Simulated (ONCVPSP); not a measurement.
Pa (Z = 91): one change to an ONCV potential, before and after

- Element: Pa
- Generator: ONCVPSP 4.0.1
- Type: optimised norm-conserving Vanderbilt (ONCV)
- Functional: PBE
- Relativity: fully relativistic
- Frozen core: [Xe] 4f14 5d10
- Valence charge: 13
- Reference configuration: 5f2 6s2 6p6 6d1 (charge +2)
- Partial waves: 6s: rc 1.50 bohr, ncon 4, nbas 9, qcut 3.9 1/bohr, 2 projectors, debl 1.7 Ha; 6p: rc 3.05 bohr, ncon 3, nbas 7, qcut 4.4 1/bohr, 2 projectors, debl 3.5 Ha; 6d: rc 3.20 bohr, ncon 4, nbas 9, qcut 5.9 1/bohr, 1 projector; 5f: rc 2.15 bohr, ncon 4, nbas 8, qcut 9.3 1/bohr, 2 projectors, debl 0.8 Ha
- Local potential: polynomial inside 1.15 bohr (lpopt 5, dvloc0 1 Ha)
- Core correction: Teter function, fcfact 5, rcfact 1.75

Open shells are filled in proportion to 2j + 1.

In the s channel the program set the typed energies aside and used -2.141, 0.250 Ha. In the p channel the program set the typed energies aside and used -1.216, 0.050 Ha (j = l + 1/2; the other j can differ).

All-electron outer shells of the reference configuration (PBE, scalar-relativistic, ld1.x):

| shell | level (eV) | outermost node (bohr) | outermost maximum (bohr) |
| --- | --- | --- | --- |
| 6s | -58.54 | 0.80 | 1.39 |
| 6p | -35.20 | 0.91 | 1.65 |
| 5f | -15.08 | 0.45 | 1.11 |
| 6d | -14.00 | 1.10 | 2.34 |

Change: s: rc 2.12.

Cutoffs: the cutoffs (Ha) at which the residual kinetic energy of the hardest occupied pseudo-wave falls to 1 and 0.1 mHa per electron; they do not see the model core or the augmentation charge, which bear on the density cutoff. Errors are all-electron minus pseudo energies relative to the spin-unpolarised reference configuration.

Problem. What does the change do?

Solution. The potential gets softer (89 Ha and 107 Ha → 30 Ha and 50 Ha); both files keep a bound ghost (d, p, s); the errors of the 3 common tests hardly move. A larger radius leaves more room for a smooth pseudo-wave, so fewer plane waves are needed.

```csv
quantity,base,changed
"cutoff, loose",89 Ha,30 Ha
"cutoff, tight",107 Ha,50 Ha
loose cutoff by channel,"s 89 Ha, p 5.7 Ha, d 4.8 Ha, f 30 Ha","s 12 Ha, p 5.7 Ha, d 4.8 Ha, f 30 Ha"
bound ghosts,"s, p3/2, d5/2, d3/2, p1/2","s, p3/2, d5/2, d3/2, p1/2"
GHOST(+) flags under 300 eV,none,none
tests with a reliable result,3 of 4,3 of 4
"error for 5f2 6s2 6p6 6d1 7s2, meV [ΔE -18.42 eV]",-75,-79
"error for 5f2 6s2 6p6 6d1 7s1, meV [ΔE -11.82 eV]",-30,-32
"error for 5f2 6s2 6p6 6d1.5 7s1.5, meV [ΔE -17.51 eV]",-73,-75
p3/2: phases at 3.10 bohr within 0.05 rad from the reference energy up to (Ha; the scan ends near 5),2.5,2.5
p1/2: phases at 3.10 bohr within 0.05 rad from the reference energy up to (Ha; the scan ends near 5),2.3,2.3
d5/2: phases at 3.26 bohr within 0.05 rad from the reference energy up to (Ha; the scan ends near 5),0.6,0.6
d3/2: phases at 3.26 bohr within 0.05 rad from the reference energy up to (Ha; the scan ends near 5),0.5,0.5
f7/2: phases at 2.18 bohr within 0.05 rad from the reference energy up to (Ha; the scan ends near 5),4.4,4.4
f5/2: phases at 2.18 bohr within 0.05 rad from the reference energy up to (Ha; the scan ends near 5),4.6,4.6
"rms error of d²Exc/dni dnj with the model core, mHa",1.47,1.71
```

 A true bound ghost makes a file unfit for plane-wave use even where its test errors are small: the radial tests pick states by their node count and pass the ghost by.

Cost: two timed runs behind this took 11 s of wall time each, on one thread (processor not recorded).
